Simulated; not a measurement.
Bk40+, configuration [Kr] 4d10 4f11 (the NIST ground configuration). Calculated with a radial shooting solver on a logarithmic mesh with Libxc functionals: scalar-relativistic Kohn-Sham, LB94 model potential, spin-polarised, spherical densities, finite nucleus; open shells are filled with parallel spins first (spin-orbit coupling, left out, can overturn this in heavy ions); Fermi nuclear charge, rms radius 5.82 fm (estimated from 0.836 A^(1/3) + 0.57 fm).

Radial electron density D(r) = 4 pi r^2 rho(r):

| r (bohr) | D(r) (e/bohr) | spin D(r) |
|---|---|---|
| 0.001115 | 33.42 | -0.0000802 |
| 0.00144 | 45.07 | -0.000106 |
| 0.00186 | 59.61 | -0.000138 |
| 0.002403 | 76.88 | -0.000173 |
| 0.003104 | 96.07 | -0.000208 |
| 0.004009 | 115.3 | -0.000238 |
| 0.005179 | 131.6 | -0.000258 |
| 0.00669 | 141.3 | -0.000269 |
| 0.008642 | 141.7 | -0.000288 |
| 0.01116 | 133.9 | -0.000361 |
| 0.01442 | 125.1 | -0.000560 |
| 0.01863 | 127.5 | -0.000899 |
| 0.02406 | 148.7 | -0.00104 |
| 0.03083 | 178.6 | 0.000532 |
| 0.03983 | 192.9 | 0.0102 |
| 0.05145 | 175.3 | 0.0523 |
| 0.06646 | 152.9 | 0.214 |
| 0.08585 | 164.9 | 0.743 |
| 0.1109 | 184.7 | 2.15 |
| 0.1433 | 154.8 | 4.98 |
| 0.1851 | 111.9 | 8.81 |
| 0.239 | 117.2 | 11.3 |
| 0.3088 | 115.2 | 9.95 |
| 0.3989 | 64.13 | 5.52 |
| 0.5152 | 17.44 | 1.73 |
| 0.6656 | 2.050 | 0.254 |
| 0.8597 | 0.08728 | 0.0139 |
| 1.111 | 0.001048 | 0.000205 |

D(r) has 4 maxima, at r = 0.00766, 0.0392, 0.111, 0.272 bohr, and minima at 0.0159, 0.0697, 0.200 bohr, inside which lie 1.82, 10.81, 30.51 electrons.

Run time: the run behind this took 0.29 s of wall time on one thread (processor not recorded).
